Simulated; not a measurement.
Cost and result up the ladder for Cu(PH3)(vinyl) (C2H6CuP) (10 atoms). The state is a singlet with charge 0. Geometry: r2SCAN-D4/def2-SVP.

Cartesian coordinates in Å:
```
Cu 0.264 0.275 -0.114
P 0.511 2.171 0.941
H -0.551 3.118 0.976
H 1.536 3.074 0.542
H 0.800 2.184 2.334
C 0.049 -1.369 -1.024
C -0.833 -2.330 -0.683
H 0.667 -1.612 -1.907
H -1.516 -2.232 0.173
H -0.929 -3.278 -1.238
```

The program on 4 threads of Arm Neoverse V1 on a shared host. Times are rough, and most runs start from the orbitals of an earlier one. PBE0-D4/def2-TZVP serves as the yardstick here, not as an exact answer. Differences are given only for rows in sets of like size (and for xTB, whose basis is part of the method), since another set adds its own error. Binding counts from free atoms at the same level (Cu doublet, P quartet, H doublet, C triplet; other spins of the atoms weren't run), without zero-point energy or a counterpoise term.

B3LYP takes the VWN-RPA correlation. HSE06 is defined as in plane-wave codes, on full-range PBE exchange. Correlated methods freeze 16 core orbitals.

Correlated methods converge slowly with the basis.

```tsv
level	functions	wall time
PBE-D4/def2-SVP	107	1.1 s
PBE0-D4/def2-SVP	107	1.5 s
revPBE-D4/def2-TZVP	180	2 s
BLYP-D4/def2-TZVP	180	2 s
PBE-D4/def2-TZVP (with forces)	180	2.4 s
B3LYP-D4/def2-TZVP	180	2.8 s
PBE0-D4/def2-TZVP	180	2.9 s
HSE06-D4/def2-TZVP	180	3 s
r2SCAN-D4/def2-TZVP	180	4.2 s
CCSD(T)/def2-TZVP	180	47 s
```

Q: Estimate what each level gives for the binding energy per atom (eV).

A: 
| level | binding energy per atom (eV) | difference from PBE0-D4/def2-TZVP (eV) | remarks |
| --- | --- | --- | --- |
| PBE-D4/def2-SVP | 3.49 | – | – |
| PBE0-D4/def2-SVP | 3.40 | – | – |
| revPBE-D4/def2-TZVP | 3.37 | 0.01 | – |
| BLYP-D4/def2-TZVP | 3.40 | 0.03 | – |
| PBE-D4/def2-TZVP (with forces) | 3.45 | 0.09 | – |
| B3LYP-D4/def2-TZVP | 3.38 | 0.01 | – |
| PBE0-D4/def2-TZVP | 3.37 | 0.00 | – |
| HSE06-D4/def2-TZVP | 3.37 | 0.00 | – |
| r2SCAN-D4/def2-TZVP | 3.40 | 0.04 | – |
| CCSD(T)/def2-TZVP | 3.24 | -0.13 | test for broken spin undecided |
